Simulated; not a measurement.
Final energies of PbCl2 in kcal/mol relative to the state "singlet", each level at its own relaxed geometry (unnamed code in def2-TZVP with def2 ECPs; open shells unrestricted; singlets unrestricted at r2SCAN, unrestricted at B3LYP (VWN5), unrestricted at PBE0). Multiplicity 5 is not shown (unconverged, doubtful, dissociated or too high). These are local relaxations, not a global search.

The multiplicity alone is fixed; the levels may sit in different spatial states of the open shells.

The structure taken as zero, at PBE0/def2-TZVP with def2 ECPs:

```xyz
3

Pb     0.0097    -0.0117     1.0592
Cl     1.1868     1.4506    -0.5245
Cl    -1.1965    -1.4389    -0.5347
```
Charge 0, spin multiplicity 1.

```json
[
 {"state": "triplet", "ends at PBE0 as": "bonds of the start, bent, 130° (C2v)", "r2SCAN": "72.7", "B3LYP (VWN5)": "73.9", "PBE0": "73.9"},
 {"state": "singlet", "ends at PBE0 as": "bonds of the start, bent, 99° (C2v)", "r2SCAN": "0.0", "B3LYP (VWN5)": "0.0", "PBE0": "0.0"}
]
```

Spin–orbit coupling is left out, which matters for heavy atoms.
